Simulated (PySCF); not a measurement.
**AtSe, CCSD: how much the basis matters**

PySCF, UHF reference; doublet, unpaired electrons π ↑; De to At + Se without counterpoise correction. Frozen cores follow the default of each basis and core potential.

| basis | relativity | functions | Re (Å) | ωe (cm⁻¹) | De (eV) | frozen orbitals |
| --- | --- | --- | --- | --- | --- | --- |
| cc-pVDZ-PP | scalar-relativistic core potentials | 46 | 2.607 | 224 | 1.38 | 8 |
| def2-SVP | scalar-relativistic core potentials | 58 | 2.615 | 223 | 1.40 | 13 |
| def2-TZVPP | scalar-relativistic core potentials | 98 | 2.551 | 239 | 1.72 | 13 |

How does each smaller set differ from the one with most functions, def2-TZVPP?

cc-pVDZ-PP: +5.6 pm, -6.3 % in ωe, -0.34 eV in De; def2-SVP: +6.4 pm, -6.7 % in ωe, -0.32 eV in De. All at CCSD; the set with most functions is neither the basis-set limit nor always the best.

Correlated steps freeze the inner cores (8 to 13 orbitals); shallow outer-core shells are correlated. Correlated levels converge slowly with the basis: in double zeta they bind strong bonds too weakly, by up to about 1 eV, and carry superposition errors of some tenths. These are scalar-relativistic numbers at best; spin–orbit coupling would shift them, the dissociation energy most. The state was picked by a PBE0 search and need not be the measured ground state.
